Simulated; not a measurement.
Reactions of CH$_{7}$ClSiSn (`ClC[SiH2][SnH3]`).

Gas-phase electronic energies from the program, PBE0-D4/def2-TZVP geometries. CCSD(T)/CBS is the MP2 limit (def2-TZVPP, def2-QZVPP) plus CCSD(T) − MP2 in def2-TZVPP, frozen cores. This one scheme is used for every species. Functionals use def2-TZVPP. B3LYP here is the variant with VWN-RPA as its local correlation; programs differ in this. Elements past krypton have def2 core potentials. For Sn, Te outer-core shells are correlated without core-valence functions, which leaves a few kJ/mol of doubt a bond. One conformer a species, not always the lowest.

```
                                                                     reaction  CCSD(T)/CBS(def2) (kcal/mol)
                       `ClC[SiH2][SnH3]` + H₂Te → `ClC[SiH2][TeH]` + `[SnH4]`                          -8.4
                 `ClC[SiH2][SnH3]` + `N=CCO` → `N=[CH][SnH3]` + `OC[SiH2]CCl`                          18.1
   `ClC[SiH2][SnH3]` + `FC([SiH3])Cl` → `ClC[SiH2]Cl` + `F[CH]([SiH3])[SnH3]`                         -24.2
`ClC[SiH2][SnH3]` + `O[SiH2][SiH2]CF` → `FC[SiH2][SnH3]` + `O[SiH2][SiH2]CCl`                           0.2
                               `ClC[SiH2][SnH3]` → `Cl[CH2][SnH3]` + `[SiH2]`                          67.2
                            `ClC[SiH2][SnH3]` + H–F → `F[SiH2][SnH3]` + `CCl`                             ?
                              `ClC[SiH2][SnH3]` + H₂ → `[SiH3][SnH3]` + `CCl`                          -6.5
                               `ClC[SiH2][SnH3]` + H₂ → `C[SiH2][SnH3]` + HCl                             ?
                            `ClC[SiH2][SnH3]` + PH₃ → `P[SiH2]CCl` + `[SnH4]`                             ?
      `ClC[SiH2][SnH3]` + `BB(N)[SiH3]` → `B[B]([SiH3])[SnH3]` + `N[SiH2]CCl`                          15.9
```

Task: Fill in the missing values. (An estimate is asked.)

Result: Computed: `ClC[SiH2][SnH3]` + H–F → `F[SiH2][SnH3]` + `CCl`: -29.0 kcal/mol; `ClC[SiH2][SnH3]` + H₂ → `C[SiH2][SnH3]` + HCl: -22.2 kcal/mol; `ClC[SiH2][SnH3]` + PH₃ → `P[SiH2]CCl` + `[SnH4]`: +2.4 kcal/mol.

Largest T1 diagnostic: 0.016, for `B[B]([SiH3])[SnH3]`.

Wall times of runs on species here (2 to 12 atoms): CCSD(T)/def2-QZVPP single point (8 runs), 0.15 to 28 s each on 2 threads, plus one NVIDIA H100 GPU for one of the runs; MP2/def2-QZVPP single point (19 runs), 15 to 40 s each on 2 to 4 threads; PBE0-D4/def2-TZVP relaxation (27 runs), 0.15 to 56 s each on 2 to 4 threads; PBE0-D4/def2-TZVP vibrational analysis (24 runs), 0.15 s to 6.5 min each on 2 to 4 threads. They ran on various AMD EPYC, Arm Neoverse and Intel Xeon processors (where recorded). Some hosts and some GPUs were shared, and the program was a development build.
